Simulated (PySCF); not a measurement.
**Electron correlation in At³⁺ (astatine, charge +3)**

[Xe] 4f14 5d10 6s2 6p2, high-spin 3P determinant. Computed with PySCF 2.14 in aug-cc-pVQZ-PP with ECP60MDF (7s7p5d3f2g, 92 functions), with a scalar-relativistic core potential. Frozen: 5s2 5p6 5d10; 4 electrons correlated.

```json
{"level": "CCSD", "correlation energy (mhartree)": "-53.33"}
{"level": "(T)", "correlation energy (mhartree)": "-0.87"}
{"level": "CCSD(T)", "correlation energy (mhartree)": "-54.20"}
```

Diagnostics: T1 = 0.0043, D1 = 0.0108, largest double amplitude 0.068.

Spin-orbit coupling is strong in this species (close to jj coupling), so the high-spin LS determinant is a model state, not a physical level.

Cost of the coupled-cluster step: of the order of 12 core-seconds, for 4 correlated electrons.

Spin-orbit coupling is strong in this species, so the high-spin LS determinant is a model state.
